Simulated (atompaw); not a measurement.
Pseudopotential generation for osmium: PAW (atompaw), PBEsol, scalar-relativistic.

atompaw 4.2.0.5 was run on this input:

```
Os 76
GGA-PBESOL scalarrelativistic loggrid 2001 logderivrange -2 5 176
6 6 5 4 0 0
6 1 0
5 2 6
0 0 0
c
c
c
c
c
v
c
c
c
c
v
c
c
v
c
2
2.75 2.05 2.40 1.80
y
1.1
n
y
0.65
n
y
-0.15
n
custom rrkj gramschmidtortho sinc
3 0.5 troulliermartins
2.75
2.75
2.75
2.75
2.75
2.75
PWSCFOUT
UPFDX 0.0125d0 UPFXMIN -7.d0 UPFZMESH 76.d0
END
```

Command:

```bash
atompaw < Os.input > Os.log
```

Output (summary file):

```
Completed calculations for Os (AE)

 Exchange-correlation type: GGA, Perdew-Burke-Ernzerhof modified (PBEsol)

 Radial integration grid is logarithmic
 r0 =   9.0108695E-05 h =   6.8482608E-03   n =      2001 rmax =   8.0000000E+01

 Scalar relativistic calculation

 AEatom converged in  44 iterations
   nz     =  76.00
   delta  =       9.556835530435E-15

 All Electron Orbital energies:
  n  l      occupancy      energy
  1  0      2.0000000E+00 -5.4281767E+03
  2  0      2.0000000E+00 -9.4538574E+02
  3  0      2.0000000E+00 -2.1998958E+02
  4  0      2.0000000E+00 -4.6400900E+01
  5  0      2.0000000E+00 -6.7323862E+00
  6  0      2.0000000E+00 -4.5479187E-01
  2  1      6.0000000E+00 -8.2320988E+02
  3  1      6.0000000E+00 -1.8412417E+02
  4  1      6.0000000E+00 -3.4638049E+01
  5  1      6.0000000E+00 -3.7382649E+00
  6  1      0.0000000E+00 -9.0625230E-02
  3  2      1.0000000E+01 -1.4406535E+02
  4  2      1.0000000E+01 -2.0043023E+01
  5  2      6.0000000E+00 -4.6200339E-01
  4  3      1.4000000E+01 -3.8235310E+00

 Total energy
   Total                    :   -34497.81795579566096

 ---
 Completed calculations for Os (SC)

 Exchange-correlation type: GGA, Perdew-Burke-Ernzerhof modified (PBEsol)

 Radial integration grid is logarithmic
 r0 =   9.0108695E-05 h =   6.8482608E-03   n =      2001 rmax =   8.0000000E+01

 Scalar relativistic calculation

 SCatom converged in   4 iterations
   nz     =  76.00
   delta  =       3.739374644669E-15

 Valence Electron Orbital energies:
  n  l      occupancy      energy
   6  0      2.0000000E+00 -4.5479187E-01
   6  1      0.0000000E+00 -9.0625229E-02
   5  2      6.0000000E+00 -4.6200339E-01

 Total energy
   Total                    :   -34497.81795575288561
   Valence                  :     -687.02717020589080

 PAW parameters:
       lmax =            2
         rc =    2.7528884398950519
        irc =         1509
   rc_shape =    2.0506653025306285
    rc_vloc =    2.4005087185340304
    rc_core =    1.8004582511035188
   Vloc: Norm-conserving Troullier-Martins with l= 3;e=   5.0000E-01
   Projector type: RRKJ pseudization + Gram-Schmidt ortho.
   Sinc^2 compensation charge shape zeroed at   2.0507E+00

 Number of basis functions     6
 No.   n  nodes  l      Energy         Cp coeff         Occ
  1    6    5    0   -0.4547919E+00  0.1000000E+01  0.2000000E+01
  2  999    6    0    0.1100000E+01  0.1613272E-01  0.0000000E+00
  3    6    4    1   -0.9062523E-01  0.1000000E+01  0.0000000E+00
  4  999    5    1    0.6500000E+00  0.9992846E-02  0.0000000E+00
  5    5    2    2   -0.4620034E+00  0.1000000E+01  0.6000000E+01
  6  999    3    2   -0.1500000E+00  0.1153220E+00  0.0000000E+00

 Eigenvalues of overlap operator (in the basis of projectors):
    1        1.83752364E-03
    2        2.55336748E-02
    3        9.44840459E-01
    4        1.15588763E+00
    5        1.19391185E+01
    6        1.85893609E+01

 Orbital leakage outside PAW augmentation regions
   orb  is_core?  %out_of_sphere
   1 0    T           0.00
   2 0    T           0.00
   3 0    T           0.00
   4 0    T           0.00
   5 0    T           0.02
   6 0    F          52.44
   2 1    T           0.00
   3 1    T           0.00
   4 1    T           0.00
   5 1    T           0.26
   6 1    F          85.76
   3 2    T           0.00
   4 2    T           0.00
   5 2    F          12.13
   4 3    T           0.00

 Summary of PAW energies
   Total valence energy     :   -687.02718066703949
   Smooth energy            :     13.63806517202981
   One center               :   -700.66524583906926
   Smooth kinetic           :      9.42556075836131
   Vloc energy              :     -0.66724665582289
   Smooth exch-corr         :     -9.95910805726347
   One-center xc            :   -656.46615837746003
```

Note: ghost state, extra bound levels that the all-electron valence spectrum of the same l lacks: s at -7.0 eV. A true bound ghost makes a file unfit for plane-wave use.

The run took about 31 s on one core of a shared server CPU.
